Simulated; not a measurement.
As2+, configuration [Ar] 3d9 4s2 4p2 (not the ground configuration). All-electron calculation, scalar-relativistic Kohn-Sham, PBEsol, spin-unpolarised, spherical densities, finite nucleus; Fermi nuclear charge, rms radius 4.0968 fm. Program: a radial shooting solver on a logarithmic mesh with Libxc functionals.

Normalised radial functions P(r) = r R(r), r in bohr:

```
   r/bohr * 2s (the largest magnitude, 2.33, reaches the edge; | marks zero)
 0.002277                             |  *
 0.002588                             |   *
 0.002965                             |   *
 0.003396                             |   *
  0.00386                             |    *
 0.004423                             |     *
 0.005067                             |     *
 0.005759                             |      *
 0.006598                             |       *
 0.007499                             |       *
 0.008591                             |        *
 0.009843                             |         *
  0.01119                             |          *
  0.01282                             |           *
  0.01468                             |           *
  0.01669                             |            *
  0.01912                             |            *
  0.02173                             |            *
   0.0249                             |            *
  0.02852                             |            *
  0.03242                             |           *
  0.03714                             |          *
  0.04221                             |        *
  0.04836                             |     *
  0.05541                             |  *
  0.06298                            *|
  0.07215                        *    |
  0.08266                   *         |
  0.09395              *              |
   0.1076          *                  |
   0.1223      *                      |
   0.1402   *                         |
   0.1606  *                          |
   0.1825  *                          |
   0.2091    *                        |
   0.2395       *                     |
   0.2723          *                  |
   0.3119              *              |
   0.3545                  *          |
   0.4062                      *      |
   0.4653                         *   |
   0.5289                           * |
   0.6059                            *|
   0.6887                            *|
    0.789                             *
   0.9039                             *
    1.027                             *
    1.177                             *
    1.348                             *
    1.533                             *
    1.756                             *
    1.996                             *
    2.286                             *
     2.62                             *
    2.977                             *
    3.411                             *
    3.908                             *
    4.441                             *
    5.089                             *
    5.783                             *
    6.626                             *
```

2s: eigenvalue -1522.3 eV, 1 radial node at r = 0.0609 bohr, <r> = 0.203 bohr, 90 % of the charge inside 0.314 bohr.

Run time: the run behind this took 0.08 s of wall time on one thread (processor not recorded).
